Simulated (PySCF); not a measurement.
## Spin–spin coupling constants

Geometry:
| atom | x (Å) | y (Å) | z (Å) |
| --- | --- | --- | --- |
| Cu1 | 0.281 | -0.635 | -0.904 |
| N2 | 0.280 | -0.650 | 0.967 |
| C3 | 0.282 | -0.674 | 2.122 |
| C4 | 0.283 | -0.704 | 3.569 |
| H5 | 0.521 | -1.718 | 3.920 |
| H6 | -0.708 | -0.419 | 3.950 |
| H7 | 1.033 | -0.002 | 3.961 |
| Se8 | 0.309 | -0.685 | -3.155 |
| C9 | -0.435 | 1.098 | -3.525 |
| H10 | -1.445 | 1.206 | -3.106 |
| H11 | -0.498 | 1.209 | -4.617 |
| H12 | 0.212 | 1.892 | -3.130 |

Couplings: PBE/pcJ-1 (pcSseg-1 on Cu, pcSseg-1 on Se) (spin–dipole term only in couplings to heteroatoms) in PySCF 2.14, geometry PBE0-D3(BJ)/def2-SVP; gas phase, one conformer, non-relativistic. Couplings are averaged over pairs made equivalent by symmetry, fast rotation or ring inversion, so a value needn't be that of the named pair in this geometry, while other rotamers aren't included; one pair stands for each set, and the list holds those of at least 0.8 Hz over up to four bonds.

Isotopes: $^{13}$C, $^{1}$H, $^{15}$N.

| pair | bonds | J (Hz) |
| --- | --- | --- |
| N2, C3 | 1 | -31.9 |
| C3, C4 | 1 | ? |
| C4, H5 | 1 | ? |
| C9, H10 | 1 | 133.4 |
| N2, C4 | 2 | 1.6 |
| C3, H5 | 2 | -8.8 |
| H5, H6 | 2 | -16.3 |
| H10, H11 | 2 | -9.8 |
| N2, H5 | 3 | ? |

Problem. Estimate the withheld couplings, with signs.

Solution. 
- $^{1}J$(C3,C4) = 64.1 Hz (bond length 1.447 Å)
- $^{1}J$(C4,H5) = 131.8 Hz (bond length 1.100 Å)
- $^{3}J$(N2,H5) = -1.6 Hz

Relativistic effects of the heavier atoms present are left out.

Time and hardware: the PySCF run behind this (12 atoms in its input) took 61 s (wall time) on one thread of Intel Xeon Platinum 8375C, with a peak memory of 1.1 GiB. The host was shared with other jobs, which can slow a run.
